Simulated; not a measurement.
Fm III, configuration [Rn] 5f11.75 6f0.25 (fractional occupations, a model configuration).

Method: non-relativistic Kohn-Sham, exchange-only LDA, spin-polarised, spherical densities, point nucleus; open shells are filled with parallel spins first (spin-orbit coupling, left out, can overturn this in heavy ions); relativity is left out, which matters for an element this heavy; computed with a radial shooting solver on a logarithmic mesh with Libxc functionals.

Energy parts (eV):
| part | energy |
|---|---|
| total | -850768.97 |
| kinetic | 850768.97 |
| electron-nucleus | -2018500.36 |
| Hartree | 329958.32 |
| exchange | -12995.91 |

Orbitals (lengths in bohr, moments of r in powers of bohr):
| orbital | occ. | eigenvalue (eV) | <r> |
|---|---|---|---|
| 1s up | 1 | -119397.7 | 0.01512 |
| 1s down | 1 | -119397.7 | 0.01512 |
| 2s up | 1 | -21070.32 | 0.06307 |
| 2s down | 1 | -21070.27 | 0.06307 |
| 2p up | 3 | -20448.97 | 0.05312 |
| 2p down | 3 | -20448.94 | 0.05312 |
| 3s up | 1 | -5460.822 | 0.1560 |
| 3s down | 1 | -5460.380 | 0.1560 |
| 3p up | 3 | -5150.054 | 0.1476 |
| 3p down | 3 | -5149.640 | 0.1476 |
| 3d up | 5 | -4567.435 | 0.1274 |
| 3d down | 5 | -4567.114 | 0.1274 |
| 4s up | 1 | -1441.407 | 0.3282 |
| 4s down | 1 | -1441.149 | 0.3282 |
| 4p up | 3 | -1293.547 | 0.3262 |
| 4p down | 3 | -1293.281 | 0.3261 |
| 4d up | 5 | -1016.109 | 0.3193 |
| 4d down | 5 | -1015.818 | 0.3193 |
| 4f up | 7 | -627.8720 | 0.3005 |
| 4f down | 7 | -627.4827 | 0.3005 |
| 5s up | 1 | -323.4849 | 0.6621 |
| 5s down | 1 | -322.0122 | 0.6617 |
| 5p up | 3 | -263.1019 | 0.6852 |
| 5p down | 3 | -261.5928 | 0.6848 |
| 5d up | 5 | -155.7035 | 0.7471 |
| 5d down | 5 | -154.1348 | 0.7468 |
| 5f up | 7 | -28.9726 | 1.012 |
| 5f down | 4.75 | -27.4935 | 1.020 |
| 6s up | 1 | -53.5590 | 1.508 |
| 6s down | 1 | -52.6369 | 1.516 |
| 6p up | 3 | -37.0515 | 1.698 |
| 6p down | 3 | -36.3203 | 1.711 |
| 6f up | 0.25 | -4.8271 | 6.979 |
| 6f down | 0 | -3.8511 | 7.206 |

The highest occupied level is 6f up at -4.827 eV. The spin density at the nucleus is -0.039 e/bohr^3 (1s 0.000, 2s -0.240, 3s -0.294, 4s -0.264, 5s -1.215, 6s 1.974). Summed over all electrons, <r^2> = 67.44 bohr^2, which gives a Langevin (diamagnetic) susceptibility term of -53.4 x 10^-6 cm^3/mol. The density falls to 0.001 e/bohr^3 at r = 3.54 bohr. The electron density at the nucleus is 7.229e+05 e/bohr^3.

The calculation behind this took 0.26 s (wall time) on one thread of Arm Neoverse V2. The host was shared, so the time is rough.
